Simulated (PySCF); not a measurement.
Geometry:
```csv
atom,x (Å),y (Å),z (Å)
Ga1,-0.049,-0.076,-0.362
N2,-0.079,-0.019,1.800
C3,0.545,-1.166,2.456
H4,-1.057,0.073,2.077
H5,0.377,0.852,2.071
H6,0.518,-1.103,3.556
H7,0.031,-2.084,2.140
H8,1.591,-1.242,2.129
C9,1.931,-0.100,-0.673
C10,2.305,0.178,-2.128
H11,2.352,-1.073,-0.360
H12,2.408,0.657,-0.022
H13,3.396,0.177,-2.303
H14,1.873,-0.573,-2.811
H15,1.929,1.159,-2.464
C16,-0.972,1.671,-0.706
C17,-0.225,2.899,-0.190
H18,-1.996,1.643,-0.289
H19,-1.115,1.759,-1.798
H20,-0.737,3.850,-0.417
H21,-0.092,2.879,0.907
H22,0.788,2.968,-0.622
C23,-1.112,-1.747,-0.660
C24,-2.459,-1.784,0.058
H25,-0.509,-2.633,-0.391
H26,-1.276,-1.835,-1.749
H27,-3.051,-2.688,-0.171
H28,-2.347,-1.767,1.158
H29,-3.086,-0.917,-0.206
```

Geometry: PBE0-D3(BJ)/def2-SVP; GIAO shifts from PySCF, gas phase, non-relativistic, averaged over equivalent atoms.

At PBE0/pcSseg-1 (pcSseg-2 on Ga) (299 basis functions):
```tsv
atoms	δ (ppm)
Ga1	459.7
N2	31.8
C3	27.9
C10/C17/C24	12.6
C9/C16/C23	0.1
H6/H7/H8	2.40
H4/H5	1.38
H13/H14/H15/H20/H21/H22/H27/H28/H29	1.04
H11/H12/H18/H19/H25/H26	0.13
```

Referencing at the same level of theory: 71Ga (σ = 1817.03 ppm) against [Ga(H2O)6]3+; 15N (σ = 265.67 ppm) against NH3; 13C (σ = 184.41 ppm) and 1H (σ = 31.27 ppm) vs TMS.

Estimate the result of repeating the calculation with B3LYP/pcSseg-1 (pcSseg-2 on Ga).

Results:


```json
{"atoms": "Ga1", "δ at B3LYP/pcSseg-1 (pcSseg-2 on Ga)": "472.0", "change": "+12.3"}
{"atoms": "N2", "δ at B3LYP/pcSseg-1 (pcSseg-2 on Ga)": "36.5", "change": "+4.7"}
{"atoms": "C3", "δ at B3LYP/pcSseg-1 (pcSseg-2 on Ga)": "28.5", "change": "+0.6"}
{"atoms": "C10/C17/C24", "δ at B3LYP/pcSseg-1 (pcSseg-2 on Ga)": "13.4", "change": "+0.8"}
{"atoms": "C9/C16/C23", "δ at B3LYP/pcSseg-1 (pcSseg-2 on Ga)": "1.8", "change": "+1.7"}
{"atoms": "H6/H7/H8", "δ at B3LYP/pcSseg-1 (pcSseg-2 on Ga)": "2.43", "change": "+0.03"}
{"atoms": "H4/H5", "δ at B3LYP/pcSseg-1 (pcSseg-2 on Ga)": "1.43", "change": "+0.05"}
{"atoms": "H13/H14/H15/H20/H21/H22/H27/H28/H29", "δ at B3LYP/pcSseg-1 (pcSseg-2 on Ga)": "1.08", "change": "+0.04"}
{"atoms": "H11/H12/H18/H19/H25/H26", "δ at B3LYP/pcSseg-1 (pcSseg-2 on Ga)": "0.17", "change": "+0.04"}
```

Scale: 71Ga (1798.95 ppm) against [Ga(H2O)6]3+; 15N (263.54 ppm) against NH3; 13C (179.24 ppm), 1H (31.38 ppm) vs TMS (reference shieldings calculated alike).

The largest change is at Ga1 (Ga bonded to 3 C, N). Cost: 299 basis functions. The order of the carbon signals is the same at both levels.

Relativistic effects, spin–orbit coupling among them, are left out; they matter for Ga and for the light atoms bonded to it. Experimental scales use liquid or dissolved standards, which lie at an offset from isolated NH3 (liquid NH3: subtract about 20 ppm).

Wall-clock times with 29 atoms in the input: B3LYP/pcSseg-1 Ga:pcSseg-2 NMR shielding, 67 s; PBE0/pcSseg-1 Ga:pcSseg-2 NMR shielding, 92 s. They ran on 2 threads of Intel Xeon Platinum 8259CL. Each time covers all that its run computed. The hosts were shared with other jobs.
